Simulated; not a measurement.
`C[O][GeH]([NH2])[Cl]` → `C[O][Ge][Cl]` + NH₃  (germylene formation by 1,1-elimination)

Program: an electronic-structure code. Geometries: PBE0-D4/def2-TZVP. ΔE: electronic, gas phase. CCSD(T)/CBS adds triple-zeta CCSD(T) − MP2 to the extrapolated MP2 energy (def2 sets, frozen cores). This one scheme is used for every species. Functionals use def2-TZVPP. For Ge outer-core shells are correlated without core-valence functions, which leaves a few kJ/mol of doubt a bond. Scalar relativity is left out up to krypton. One conformer a species, not always the lowest.

```tsv
species	PBE-D4 energy (Eh)
`C[O][GeH]([NH2])[Cl]`	-2708.35675
`C[O][Ge][Cl]`	-2651.83619
NH₃	-56.51101
```

Task: Work out ΔE.

Result: ΔE = (-2651.83619) + (-56.51101) − (-2708.35675) = 0.00955 Eh = +25.1 kJ/mol. CCSD(T)/CBS gives +46.3 kJ/mol.

Largest T1 diagnostic among the species: 0.015.

From PBE to PBE0 (25 % exact exchange), in def2-TZVPP and without D4, ΔE moves by +24.4 kJ/mol. In def2-TZVPP, CCSD(T) changes the Hartree–Fock value by +6.5 kJ/mol (the triples alone add −1.1 kJ/mol) and MP2 changes it by +14.5 kJ/mol. The D4 term adds +10.8 kJ/mol with B3LYP and +6.1 kJ/mol with PBE0; it sums over pairs of atoms, weighted by their polarisabilities, and B3LYP, whose exchange is more repulsive, gets the larger term.

B3LYP here is the variant with VWN-RPA as its local correlation; programs differ in this.

Wall times of runs on species here (4 to 11 atoms): PBE-D4/def2-TZVPP single point (3 runs), 1.1 to 4 s each; PBE0-D4/def2-TZVP vibrational analysis (2 runs), 7.5 to 89 s each. They ran on 2 threads of AMD EPYC 7R13 (where recorded). Some hosts were shared, so the times are rough. The program was a development build.
